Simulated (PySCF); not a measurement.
Ge(OH)3(SiMe3), SMILES C[Si](C)(C)[Ge]([OH])([OH])[OH], singlet (GFN2-xTB optimised geometry):

```
20

C     -1.485    -1.583    -1.569
Si    -0.890    -0.678     0.000
C     -1.486    -1.584     1.568
C     -1.486     1.134     0.000
Ge     1.506    -0.678     0.000
O      2.247    -1.689    -1.268
O      2.248    -1.270     1.509
O      2.246     0.926    -0.242
H     -1.206    -1.036    -2.465
H     -1.039    -2.572    -1.638
H     -2.565    -1.702    -1.576
H     -1.042    -1.147     2.459
H     -2.565    -1.533     1.673
H     -1.204    -2.633     1.544
H     -2.564     1.199    -0.106
H     -1.035     1.689    -0.818
H     -1.212     1.635     0.924
H      2.557    -1.180    -2.013
H      2.559    -2.169     1.440
H      2.564     1.312     0.570
```

Calculation: B3LYP/def2-SVP (PySCF).

Q: What are the frontier orbital energies and the dipole moment?

A: HOMO-2 -7.90 eV, HOMO-1 -7.90 eV, HOMO -7.03 eV, LUMO 0.46 eV, LUMO+1 0.46 eV; dipole moment 1.97 D.

On the same geometry PBE/def2-SVP run with PySCF gives HOMO-2 -6.39 eV, HOMO-1 -6.39 eV, HOMO -5.87 eV, LUMO -0.16 eV, LUMO+1 -0.16 eV; dipole moment 1.80 D.

Meta-Löwdin charges at B3LYP/def2-SVP: C1 -0.53, Si2 0.68, C3 -0.53, C4 -0.53, Ge5 1.06, O6 -0.70, O7 -0.70, O8 -0.70, H9 0.11, H10 0.11, H11 0.11, H12 0.11, H13 0.11, H14 0.11, H15 0.11, H16 0.11, H17 0.11, H18 0.32, H19 0.32, H20 0.32.
